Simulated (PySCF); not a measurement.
# Finite-field polarisability of Co⁺ (cobalt, charge +1)

[Ar] 3d8, high-spin 3F determinant. All numbers are calculated (PySCF 2.14, the non-relativistic Hamiltonian (point nucleus), in def2-TZVPPD (6s6p4d2f1g, 67 functions)). Frozen: [Ar]. Energy changes in a uniform field (μhartree):

| axis | F (au) | HF | MP2 | CCSD | CCSD(T) |
| --- | --- | --- | --- | --- | --- |
| x | 0.0063 | -101.471 | -132.246 | -124.449 | -131.861 |
| x | 0.0126 | -406.157 | -529.545 | -498.311 | -528.080 |
| y | 0.0063 | -101.471 | -132.246 | -124.449 | -131.861 |
| y | 0.0126 | -406.157 | -529.545 | -498.311 | -528.080 |
| z | 0.0063 | -101.471 | -132.246 | -124.449 | -131.861 |
| z | 0.0126 | -406.157 | -529.545 | -498.311 | -528.080 |

Q: Derive α along x at CCSD(T) from the two fields.

A: With ΔE = −αF²/2 − γF⁴/24, α = −(16 ΔE(F) − ΔE(2F))/(6F²) = 6.642 bohr³.

Q: And the mean polarisability at each level?

A: HF 5.112, MP2 6.662, CCSD 6.269, CCSD(T) 6.642 bohr³.
